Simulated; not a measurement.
Correlation energies from several functionals, in hartree. Species: Bi [Hg] 6p3; Rb [Kr] 5s1; F2+ [He] 2s2 2p3; Mn [Ar] 3d5 4s2; Og [Rn] 5f14 6d10 7s2 7p6. Calculated with a radial shooting solver on a logarithmic mesh with Libxc functionals: non-relativistic Kohn-Sham, PBE, spin-polarised, spherical densities, point nucleus. Every spin shell is full or empty, so the densities are truly spherical. Functionals are evaluated on that one density, not self-consistently.

functional       Bi       Rb       F2+        Mn       Og
PW92        -8.6277  -3.3448  -0.48652   -2.0527  -12.886
PZ          -8.6340  -3.3428  -0.47839   -2.0420  -12.908
Wigner      -4.4164  -1.9277  -0.27791   -1.2141  -6.4050
Chachiyo    -8.5332  -3.2971  -0.47055   -2.0124  -12.761
PBE         -5.0916  -1.7989  -0.19438   -1.0422  -7.8584
LYP         -4.4765  -1.7827  -0.21837   -1.0853  -6.5808
P86         -5.7220  -2.0494  -0.21431   -1.1917  -8.7845
AM05        -8.1365  -3.0923  -0.43483   -1.8799  -12.236
OP (B88)    -4.3855  -1.7203  -0.22042   -1.0370  -6.4979
TPSS        -5.0872  -1.8008  -0.19976   -1.0469  -7.8527
revTPSS     -5.1309  -1.8280  -0.20707   -1.0688  -7.9072
SCAN        -5.1222  -1.7982  -0.19598   -1.0584  -7.9069
r2SCAN      -5.1400  -1.8132  -0.19733   -1.0664  -7.9113
B95         -6.3091  -2.1632  -0.22197   -1.2340  -9.8547
Tao-Mo      -4.9765  -1.7194  -0.16787  -0.98264  -7.7220

Time and hardware: 5 timed runs behind this took 0.11 to 0.42 s of wall time each (median 0.24 s), on one thread (processor not recorded).
